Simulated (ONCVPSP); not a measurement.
## Cutoff test, promethium, ONCV

```json
{
  "Element": "promethium",
  "Generator": "ONCVPSP 4.0.1",
  "Type": "optimised norm-conserving Vanderbilt (ONCV)",
  "Functional": "PBE",
  "Relativity": "fully relativistic",
  "Frozen core": "[Kr]",
  "Valence charge": "25",
  "Reference configuration": "4d10 4f5 5s2 5p6 6s1 6p1",
  "Partial waves": "5s+6s: rc 2.10 bohr, ncon 5, nbas 10, qcut 6 1/bohr, 2 projectors; 5p+6p: rc 3.35 bohr, ncon 4, nbas 8, qcut 4.1 1/bohr, 2 projectors; 4d: rc 1.15 bohr, ncon 5, nbas 9, qcut 14.2 1/bohr, 3 projectors, debl 2.3 Ha; 4f: rc 1.05 bohr, ncon 5, nbas 10, qcut 17.6 1/bohr, 2 projectors, debl 2.8 Ha",
  "Local potential": "polynomial inside 0.80 bohr (lpopt 3, dvloc0 6 Ha)",
  "Core correction": "none"
}
```

Open shells are filled in proportion to 2j + 1.

In the d channel the program set the typed energies aside and used -4.484, 0.250, 2.550 Ha (j = l + 1/2; the other j can differ).

Problem. For each optimised wave give the share of its norm inside rc, the residual kinetic energy above qcut (Ha) and the cutoffs (Ha) for errors of 10, 1, 0.1 and 0.01 mHa per electron.

Solution.

```csv
wave,norm inside rc,residual KE,10 mHa,1 mHa,0.1 mHa,0.01 mHa
5s,0.907,1.1e-05,10.5,13.4,15.8,18.7
6s,0.046,2.7e-06,7.7,11.7,14.6,16.8
5p j=3/2,0.984,6.2e-07,4.2,5.5,6.5,7.4
6p j=3/2,0.078,3.6e-08,2.8,4.4,5.6,6.5
5p j=1/2,0.990,1.2e-06,4.5,5.8,6.7,7.6
6p j=1/2,0.100,2.0e-07,3.1,4.8,6.1,7.0
4d j=5/2,0.944,3.2e-06,66.8,79.2,88.7,96.6
d projector 2 j=5/2,0.016,6.5e-07,46.3,64.0,78.5,89.6
d projector 3 j=5/2,0.040,2.8e-06,55.2,71.9,84.9,95.7
4d j=3/2,0.949,4.0e-06,67.6,79.9,89.4,97.3
d projector 2 j=3/2,0.017,8.4e-07,47.2,65.0,79.4,90.6
d projector 3 j=3/2,0.041,3.6e-06,56.0,73.0,85.9,96.6
4f j=7/2,0.612,6.0e-05,107.9,125.5,143.0,not reached
f projector 2 j=7/2,0.057,4.2e-06,100.3,121.0,136.9,149.9
4f j=5/2,0.622,4.0e-05,108.8,126.4,141.7,not reached
f projector 2 j=5/2,0.056,4.6e-06,100.7,121.4,137.3,150.4
```

The occupied waves need 126 Ha and 143 Ha for 1 and 0.1 mHa. Note: ghosts flagged at negative energy: s at -219.0 eV, p1/2 at -13697.4 eV; GHOST(+) flagged for p3/2 at 18.8 eV. A true bound ghost makes a file unfit for plane-wave use. Tests left out (the all-electron energies of this program are off by 10 to 40 meV for near-neutral 4f atoms).

The ONCVPSP run behind this took 19 s of wall time on one thread (processor not recorded).
